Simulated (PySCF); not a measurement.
CBCl2NO, SMILES O=C=NB(Cl)Cl.

Coordinates come from a PBE-D3(BJ)/def2-SVP optimisation. This is a generated structure with no PubChem entry under its InChIKey; it may be hypothetical. Other conformers were not sampled.

Two levels are set side by side: TDDFT-PBE/def2-SVPD (PySCF) and TDDFT-PBE0/def2-SVPD (PySCF). Vertical, same geometry. The lowest singlet is HOMO→LUMO 100 % with PBE and HOMO→LUMO 95 % with the other functional; states are paired by order. Differences are taken from unrounded values.

```json
[
 {"quantity": "lowest singlet excitation (eV)", "TDDFT-PBE0": "5.26"},
 {"quantity": "lowest triplet excitation (TDA) (eV)", "TDDFT-PBE0": "5.10"},
 {"quantity": "first bright state (f over 0.05) (eV)", "TDDFT-PBE0": "6.41"},
 {"quantity": "its oscillator strength", "TDDFT-PBE0": "0.17"}
]
```

What does TDDFT-PBE give, and how far is it from TDDFT-PBE0? (Estimate from the structure and the level; the computed values follow.)


```json
[
 {"quantity": "lowest singlet excitation (eV)", "TDDFT-PBE": "4.68", "TDDFT-PBE minus TDDFT-PBE0": "-0.58"},
 {"quantity": "lowest triplet excitation (TDA) (eV)", "TDDFT-PBE": "4.53", "TDDFT-PBE minus TDDFT-PBE0": "-0.57"},
 {"quantity": "first bright state (f over 0.05) (eV)", "TDDFT-PBE": "5.94", "TDDFT-PBE minus TDDFT-PBE0": "-0.47"},
 {"quantity": "its oscillator strength", "TDDFT-PBE": "0.17", "TDDFT-PBE minus TDDFT-PBE0": "0.00"}
]
```

A lower first singlet is the usual sign of a functional without exact exchange. Differences between two approximate levels are no errors against the true value.

Rough cost on one machine, each run with all the roots and properties that it gave: TDDFT-PBE0 against TDDFT-PBE about 5 times.
